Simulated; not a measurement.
Reactions of `CBO[SiH2]F`.

Computed with an electronic-structure code on PBE0-D4/def2-TZVP structures; ΔE is electronic, products minus reactants. CBS: MP2 limit from def2 TZ/QZ plus the TZ coupled-cluster correction, frozen cores. This one scheme is used for every species, atoms too. Functionals use def2-TZVPP. B3LYP here is the variant with VWN-RPA as its local correlation; programs differ in this. No spin–orbit coupling; open shells (•) take unrestricted orbitals. Spin–orbit coupling would lower the free atoms: a little for B, C, F, O, Si. For Ge outer-core shells are correlated without core-valence functions, so the limit isn't a true one: a few kJ/mol of doubt a bond, and 10 to 20 or more in all where bonds break to atoms. Scalar relativity is left out up to krypton. One conformer a species, not always the lowest.

```tsv
reaction	B2PLYP (kcal/mol)	r2SCAN-D4 (kcal/mol)	B3LYP-D4 (kcal/mol)	PBE0-D4 (kcal/mol)	CCSD(T)/CBS(def2) (kcal/mol)
`CBO[SiH2]F` + `BS[SiH2][SiH2]C` → `BS[SiH2]BC` + `C[SiH2]O[SiH2]F`	11.1	11.7	11.4	13.1	10.8
`CBO[SiH2]F` + `CC[SiH2]C` → `CB[SiH2]CC` + `CO[SiH2]F`	62.7	61.8	60.9	59.8	62.1
`CBO[SiH2]F` → B• + C• + F• + 6 H• + O• + Si•	1027.2	1038.0	1034.2	1028.5	1036.0
`CBO[SiH2]F` → `OC([SiH3])BF`	83.8	81.1	81.3	77.8	83.5
`CBO[SiH2]F` + `O=C(O)O` → `CBOC(=O)O` + `O[SiH2]F`	5.3	5.5	5.5	5.7	5.1
`CBO[SiH2]F` + `CC#[C][GeH3]` → `F[SiH2]C#[C][GeH3]` + `CBOC`	33.0	33.3	32.6	32.8	33.1
`CBO[SiH2]F` + `[BH2][GeH2][OH]` → `[BH2][GeH2][O][SiH2]F` + `CBO`	-5.6	-5.7	-5.7	-5.7	-5.6
`CBO[SiH2]F` + `CC[NH][AlH2]` → `F[SiH2][NH][AlH2]` + `CBOCC`	7.1	6.6	7.0	6.4	7.1
`CBO[SiH2]F` → `CB[O]`• + `F[SiH2]`•	117.1	110.2	112.5	112.9	123.2
`CBO[SiH2]F` → `B[SiH](F)OC`	66.1	66.4	64.7	64.3	65.6
```

Largest T1 diagnostic: 0.032, for `CB[O]`•, so its coupled-cluster energy is less sure.

Wall times of runs on species here (4 to 16 atoms): PBE0-D4/def2-TZVPP single point (23 runs), 1.2 to 8.5 s each; r2SCAN-D4/def2-TZVPP single point (23 runs), 2 to 10 s each; PBE0-D4/def2-TZVP relaxation (23 runs), 9.5 s to 4 min each; PBE0-D4/def2-TZVP vibrational analysis (15 runs), 20 s to 9 min each. They ran on 2 to 4 threads of various AMD EPYC, Arm Neoverse and Intel Xeon processors (where recorded). Some hosts were shared with other jobs. The program was a development build.
